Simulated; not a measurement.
One composition, many first guesses: C3H4Al (charge -1). Multiplicity 1 throughout.

Method: B3LYP (VWN5)-D3(BJ)/def2-TZVPD, restricted.

|  | start | first stationary point | final structure | point group | ΔE (kcal/mol) |
|---|---|---|---|---|---|
| A | [CH3][Al]1[C-]=[CH]1 | minimum | lost C–Al (bonds: 2 Al–C, 1 C–C, 4 C–H) | Cs | 10.8 |
| B | C#C[CH-][AlH2] | first-order saddle (Cs; mode on H; against the end: sorted bond angles differing by up to 14°) | same bonds | C1 | 0.0 |
| C | [CH2-][Al]1[CH]=[CH]1 | minimum | same bonds | C2v | 13.9 |

A symmetric start tends to keep its symmetry and may stop on a saddle point; such points were followed down their imaginary modes. ΔE is the electronic energy of the final structure above the lowest one found. Bonds are judged by distance (1.2 times the sum of covalent radii, 1.32 for bridging hydrogen, 1.5 where pieces are held stiffly; atoms across a flat four-ring of two O, N, S or halogen bridges, and doubly bridged s-block atoms, are not joined). An optimiser finds the nearest stationary point, so a lower structure may exist. Each isomer stands in the conformation that its start led to.
